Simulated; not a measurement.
Values are calculated unless marked as measured or tabulated.
Cm LXIX, 28 electrons, occupied as [Ar] 3d10.

Level of theory: scalar-relativistic Kohn-Sham, BLYP, spin-polarised, spherical densities, point nucleus (a radial shooting solver on a logarithmic mesh with Libxc functionals).

Energy parts (eV):
part                       energy
total                  -732989.22
kinetic                 900388.05
electron-nucleus      -1728628.83
Hartree                 104405.49
exchange-correlation     -9153.93

Orbitals (lengths in bohr, moments of r in powers of bohr):
| orbital | occ. | eigenvalue (eV) | <r^4> |
|---|---|---|---|
| 1s | 2 | -133561.4 | 1.545e-07 |
| 2s | 2 | -28983.60 | 0.00002049 |
| 2p | 6 | -24494.38 | 0.00001949 |
| 3s | 2 | -10490.88 | 0.0006645 |
| 3p | 6 | -9238.900 | 0.0007922 |
| 3d | 10 | -8285.614 | 0.0005858 |

The highest occupied level is 3d at -8285.6 eV. The density falls to 0.001 e/bohr^3 at r = 0.49 bohr. For comparison, the ionisation energy in NIST's Atomic Spectra Database is 8270 eV (theoretical). In exact Kohn-Sham theory the highest level is minus the ionisation energy, but local and semilocal functionals leave it too shallow, through self-interaction and a potential that decays too fast; potentials with the right tail come closer.

Beside tabulated values, note that scalar-relativistic runs lack spin-orbit coupling.

Cost: the run behind this needed 0.15 s on one thread of Arm Neoverse V2. The host was shared, so the time is rough.
